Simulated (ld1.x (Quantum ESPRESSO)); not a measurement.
## Which change was made? (Fr, RRKJ)

| Item | Value |
| --- | --- |
| Element | Fr |
| Generator | ld1.x (Quantum ESPRESSO) 7.5 |
| Type | norm-conserving RRKJ (Kleinman–Bylander form) |
| Functional | LDA (PZ) |
| Relativity | scalar-relativistic |
| Frozen core | [Xe] 4f14 5d10 |
| Valence charge | 9 |
| Reference configuration | 6s2 6p6 6d0 7s0.5 7p0.5 |
| Partial waves | 6s (bound): rc 2.05 bohr; 6p (bound): rc 3.50 bohr; 6d (bound, empty): rc 4.20 bohr |
| Local potential | the d channel |
| Core correction | none |
| rho0 | 0.02 |

Occupied shells without a wave of their own: 7p, 7s. They enter only through the test configuration that unscreens the potential.

Cutoffs, loose and tight: the cutoffs (Ry, on a coarse ladder) from which the occupation-weighted sum of valence levels, in a spherical-Bessel basis at the reference potential, stays within 10 and 1 mRy of its value at 400 Ry. They do not see the model core or the augmentation charge, which bear on the density cutoff. Test errors are all-electron minus pseudo excitation energies from the reference, over the configurations 6s2 6p6 6d0 7s1 7p0; 6s2 6p6 6d0 7s0 7p0; 6s2 6p6 6d0 7s0.5 7p0; 6s2 6p5 6d0 7s1 7p0; 6s2 6p6 6d0 7s0 7p1; 6s2 6p6 6d0.5 7s0.5 7p0; 6s2 6p6 6d1 7s0 7p0 (two spin-polarised tests are not counted in the largest error); variants that change the core or the reference have their own tests.

The base gives: outcome: generated, misses its reference levels by 0.19 eV; cutoff, loose: 40 Ry; cutoff, tight: 45 Ry; bound ghosts: none; largest test error (meV): +243.

Problem. After one change the result is: outcome: failed: run_pseudo: Errors in PS-KS equation. Which change was it?
A. functional PBE
B. type TM; local potential the s channel; rho0 0
C. all radii scaled by about 0.87 (s 1.78, p 3.06, d 3.66 bohr)

Solution. B. The others give: functional PBE → outcome: generated, misses its reference levels by 0.21 eV; cutoff, loose: 40 Ry; cutoff, tight: 45 Ry; bound ghosts: none; largest test error (meV): +282 | all radii scaled by about 0.87 (s 1.78, p 3.06, d 3.66 bohr) → outcome: generated, misses its reference levels by 0.17 eV; cutoff, loose: 50 Ry; cutoff, tight: 55 Ry; bound ghosts: none; largest test error (meV): +252.

Run times: 4 timed runs behind this (1 unconverged or failed) lasted 1.1 to 4.2 s of wall time each, on one thread (processor not recorded).
